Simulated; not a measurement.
Results of a calculation; reference values are marked as such.
The bohrium ion Bh4+, configuration [Rn] 5f14 6d3.

Code: a radial shooting solver on a logarithmic mesh with Libxc functionals. Model: scalar-relativistic Kohn-Sham, BLYP, spin-polarised, spherical densities, finite nucleus; open shells are filled with parallel spins first (spin-orbit coupling, left out, can overturn this in heavy ions); Fermi nuclear charge, rms radius 5.97 fm (estimated from 0.836 A^(1/3) + 0.57 fm).

Energy parts (eV):
part                       energy
total                 -1128675.69
kinetic                1439552.15
electron-nucleus      -2955054.57
Hartree                 403845.13
exchange-correlation    -17018.40

Orbitals (lengths in bohr, moments of r in powers of bohr; <r^-3> diverges for s and p1/2; r(90%) holds 90 % of the orbital's charge):
1s down: occ. 1; eigenvalue (eV) -169918.4; r(90%) 0.0202; <r^2> 0.0001649
1s up: occ. 1; eigenvalue (eV) -169918.4; r(90%) 0.0202; <r^2> 0.0001649
2s up: occ. 1; eigenvalue (eV) -33861.65; r(90%) 0.0707; <r^2> 0.002412
2s down: occ. 1; eigenvalue (eV) -33861.56; r(90%) 0.0707; <r^2> 0.002412
2p up: occ. 3; eigenvalue (eV) -26255.64; r(90%) 0.0725; <r^-3> 93260; <r^2> 0.002397
2p down: occ. 3; eigenvalue (eV) -26255.56; r(90%) 0.0725; <r^-3> 93260; <r^2> 0.002397
3s up: occ. 1; eigenvalue (eV) -8982.305; r(90%) 0.172; <r^2> 0.01559
3s down: occ. 1; eigenvalue (eV) -8982.276; r(90%) 0.172; <r^2> 0.01559
3p up: occ. 3; eigenvalue (eV) -6937.679; r(90%) 0.187; <r^-3> 24060; <r^2> 0.01808
3p down: occ. 3; eigenvalue (eV) -6937.648; r(90%) 0.187; <r^-3> 24060; <r^2> 0.01808
3d up: occ. 5; eigenvalue (eV) -5570.797; r(90%) 0.177; <r^-3> 2257; <r^2> 0.01533
3d down: occ. 5; eigenvalue (eV) -5570.736; r(90%) 0.177; <r^-3> 2257; <r^2> 0.01533
4s up: occ. 1; eigenvalue (eV) -2522.148; r(90%) 0.356; <r^2> 0.06996
4s down: occ. 1; eigenvalue (eV) -2522.074; r(90%) 0.356; <r^2> 0.06996
4p up: occ. 3; eigenvalue (eV) -1859.066; r(90%) 0.397; <r^-3> 6833; <r^2> 0.08631
4p down: occ. 3; eigenvalue (eV) -1859.000; r(90%) 0.397; <r^-3> 6833; <r^2> 0.08630
4d up: occ. 5; eigenvalue (eV) -1338.320; r(90%) 0.419; <r^-3> 600.5; <r^2> 0.09307
4d down: occ. 5; eigenvalue (eV) -1338.241; r(90%) 0.419; <r^-3> 600.5; <r^2> 0.09307
4f up: occ. 7; eigenvalue (eV) -836.2826; r(90%) 0.415; <r^-3> 140.4; <r^2> 0.08547
4f down: occ. 7; eigenvalue (eV) -836.2071; r(90%) 0.415; <r^-3> 140.4; <r^2> 0.08546
5s up: occ. 1; eigenvalue (eV) -649.7863; r(90%) 0.698; <r^2> 0.2755
5s down: occ. 1; eigenvalue (eV) -649.6025; r(90%) 0.698; <r^2> 0.2756
5p up: occ. 3; eigenvalue (eV) -432.2897; r(90%) 0.807; <r^-3> 1875; <r^2> 0.3639
5p down: occ. 3; eigenvalue (eV) -432.1303; r(90%) 0.807; <r^-3> 1875; <r^2> 0.3640
5d up: occ. 5; eigenvalue (eV) -247.3394; r(90%) 0.938; <r^-3> 142.2; <r^2> 0.4775
5d down: occ. 5; eigenvalue (eV) -247.1817; r(90%) 0.937; <r^-3> 142.3; <r^2> 0.4770
6s up: occ. 1; eigenvalue (eV) -139.4164; r(90%) 1.48; <r^2> 1.231
6s down: occ. 1; eigenvalue (eV) -138.5789; r(90%) 1.48; <r^2> 1.220
6p up: occ. 3; eigenvalue (eV) -85.3486; r(90%) 1.87; <r^-3> 329.4; <r^2> 1.927
6p down: occ. 3; eigenvalue (eV) -83.7993; r(90%) 1.86; <r^-3> 336.8; <r^2> 1.907
5f up: occ. 7; eigenvalue (eV) -77.9643; r(90%) 1.27; <r^-3> 21.57; <r^2> 0.8089
5f down: occ. 7; eigenvalue (eV) -77.5565; r(90%) 1.26; <r^-3> 21.74; <r^2> 0.7983
6d up: occ. 3; eigenvalue (eV) -43.0196; r(90%) 2.66; <r^-3> 15.10; <r^2> 3.735
7s up: occ. 0; eigenvalue (eV) -41.7940; r(90%) 3.30; <r^2> 6.124
6d down: occ. 0; eigenvalue (eV) -41.0826; r(90%) 2.70; <r^-3> 15.06; <r^2> 3.818
7s down: occ. 0; eigenvalue (eV) -40.3423; r(90%) 3.36; <r^2> 6.339
7p up: occ. 0; eigenvalue (eV) -29.5379; r(90%) 4.16; <r^-3> 64.15; <r^2> 9.713
6f up: occ. 0; eigenvalue (eV) -17.9687; r(90%) 4.95; <r^-3> 0.8584; <r^2> 12.76

The highest occupied level is 6d up at -43.020 eV. Summed over all electrons, <r^2> = 47.01 bohr^2, which gives a Langevin (diamagnetic) susceptibility term of -37.2 x 10^-6 cm^3/mol. The spin density at the nucleus is -101.6 e/bohr^3 (1s -0.5, 2s -6.1, 3s 2.2, 4s 3.8, 5s 0.5, 6s -101.4).

The calculation behind this took 0.49 s (wall time) on one thread (processor not recorded).
